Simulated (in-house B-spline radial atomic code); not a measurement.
## RPA and G0W0 on SCAN: neutral nobelium

Configuration [Rn] 5f14 7s2, mean-field start SCAN. Computed with a B-spline radial code for spherical atoms: all electrons, scalar-relativistic (spin-free one-electron X2C), finite nucleus, each spin shell either full or empty, empty states to l = 9 with an (l + 1/2)⁻⁴ tail; G0W0 by contour deformation at full frequency.

Without the two-electron picture change, the correlation of inner shells comes somewhat too large for so heavy an element.

Command:
```bash
python run_gw.py task.json out
```
Settings (radii: box in bohr, nucleus in fm):
```
Z                        102
electrons                102
configuration            [Rn] 5f14 7s2
hamiltonian              x2c
method                   scan,scan
lmax                     9
rms_radius               5.89892
spin_polarised           False
box_radius               40
intervals                71
ion_configuration        [Rn] 5f14 7s1
```

Run time, properties included: 28 s on 1 thread of Arm Neoverse N1, on a shared host.

Energies (hartree):

| term | value |
| --- | --- |
| mean-field total | -36600.79395 |
| Hartree-Fock functional on these orbitals | -36588.95701 |
| direct second order | -11.756 |
| second-order exchange | 2.8001 |
| SOSEX correction | 2.5672 |

What is the RPA correlation energy, and what remains with SOSEX?

RPA gives -9.9062 hartree (-2.64 eV per electron); RPA + SOSEX gives -7.339, and the second-order doubles -8.9556 hartree (no singles). SOSEX takes back 26 % of the RPA value.

Quasi-particle levels (eV):

```tsv
level	occupied	mean field	Σx - vxc	Σc	QP weight	G0W0
7s	yes	-4.258	-1.29	?	?	?
```

G0W0 = mean field + (Σx - vxc) + Σc, with Σc (partial-wave tail included) taken at the quasi-particle energy. Only the outer levels were computed. Levels of low weight are left out.

Where does G0W0 put 7s?

At -6.795 eV, with Σc = -1.25 eV and a quasi-particle weight of 0.866. The tabulated removal energy is 6.626 eV (NIST, measured); the calculation leaves out spin-orbit coupling, Breit and QED terms, and what these don't explain is the method's own error.

What does it cost to remove one electron (to [Rn] 5f14 7s1) by differences of total energies, each species on its own start (correlation terms add to the Hartree-Fock functional)?

SCAN 6.532 eV, Hartree-Fock functional 5.302 eV, + RPA 6.902 eV, + RPA + SOSEX 6.562 eV, + second order 8.095 eV. Tabulated: 6.626 eV (NIST, measured); the calculation leaves out spin-orbit coupling, Breit and QED terms, and what these don't explain is the method's own error.
